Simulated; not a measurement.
Species: F. Configuration: [He] 2s2 2p5.

Calculated with a radial shooting solver on a logarithmic mesh with Libxc functionals: scalar-relativistic Kohn-Sham, SCAN, spin-polarised, spherical densities, finite nucleus; open shells are filled with parallel spins first; meta-GGA in the generalised Kohn-Sham scheme; Fermi nuclear charge, rms radius 2.8976 fm.

Energy parts (eV):
total: -2716.006
kinetic: 2713.914
electron-nucleus: -6504.697
Hartree: 1355.123
exchange-correlation: -280.346

Orbitals (lengths in bohr, moments of r in powers of bohr; <r^-3> diverges for s and p1/2):
| orbital | occ. | eigenvalue (eV) | <r^-3> | <r^4> | <1/r> |
|---|---|---|---|---|---|
| 1s up | 1 | -670.0245 | - | 0.004629 | 8.629 |
| 1s down | 1 | -669.0217 | - | 0.004582 | 8.640 |
| 2s up | 1 | -32.6643 | - | 2.890 | 1.473 |
| 2s down | 1 | -30.4714 | - | 3.129 | 1.448 |
| 2p up | 3 | -12.5886 | 7.995 | 6.195 | 1.291 |
| 2p down | 2 | -10.3505 | 7.506 | 7.985 | 1.249 |

The highest occupied level is 2p down at -10.350 eV. For comparison, the ionisation energy in NIST's Atomic Spectra Database is 17.423 eV (measured). In exact Kohn-Sham theory the highest level is minus the ionisation energy, but local and semilocal functionals leave it too shallow, through self-interaction and a potential that decays too fast; potentials with the right tail come closer. Summed over all electrons, <r^2> = 10.52 bohr^2, which gives a Langevin (diamagnetic) susceptibility term of -8.33 x 10^-6 cm^3/mol. The spin density at the nucleus is 0.0357 e/bohr^3 (1s -0.4619, 2s 0.4976). Spin moment in Bohr magnetons: 1. The electron density at the nucleus is 464.7 e/bohr^3 (large components only).

The run behind this took 0.09 s of wall time on one thread (processor not recorded).
